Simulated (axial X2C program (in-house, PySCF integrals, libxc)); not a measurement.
**TsN⁻: a run with one poor setting**

Calculated with an axial X2C code built on PySCF integrals. Spin-free means the one-electron spin-free X2C Hamiltonian. Basis: Ts dyall-av2z [13s15p11d6f], N dyall-av2z [7s6p2d] (cores contracted in-house); Gaussian nuclei, density fitting, unrestricted open shells. Masses: Ts 294 u (mass number), N 14.003 u.

One setting of this run was spoiled on purpose, so its numbers are not properties of TsN⁻. Level: BP86, spin-free; state M_S = 3/2, Λ = 0 (beyond evenly filled blocks: σα, π+α, π-α).

| R (Å) | E − E(lowest point) (eV) | SCF iterations |
| --- | --- | --- |
| 2.446 | not converged | 10 |
| 2.558 | not converged | 10 |
| 2.642 | not converged | 10 |
| 2.727 | not converged | 10 |
| 2.811 | not converged | 10 |
| 2.909 | not converged | 10 |
| 3.008 | not converged | 10 |
| 3.134 | not converged | 10 |
| 3.289 | not converged | 10 |
| 3.514 | not converged | 10 |

Output at the reference distance:

```
spin-free X2C-1e  BP86
basis functions 190  fitting functions 1052  grid points 5083
iter        total energy     max residual
   1     -53113.193239812     1.60e+00
   2     -53113.198307010     2.22e-02
   3     -53113.168337920     4.07e-02
   4     -53113.202108686     2.92e-03
   5     -53113.202132207     2.28e-03
   6     -53113.202262608     2.13e-03
   7     -53113.202281320     9.94e-04
   8     -53113.202286418     1.98e-04
   9     -53113.202286600     1.03e-04
  10     -53113.202286719     1.62e-05
NOT converged
one-electron -71365.36456177  Coulomb 18901.24455697  exact exchange 0.00000000  xc functional -803.26091434  nuclear repulsion 154.17863242
```

Question: Which setting was spoiled?
A. an excited determinant was followed
B. too few iterations allowed
C. integration grid too coarse
D. density fitting set too sparse
E. virtual space cut too low

Answer: B. Too few iterations allowed: 5 iterations an attempt, two attempts.

Cost: of two timed runs behind this (inputs of 2 atoms; 1 unconverged or failed), the shorter lasted 6.1 s of wall time and the longer 2.2 min, on one thread of Arm Neoverse N1. The hosts were shared with other jobs.
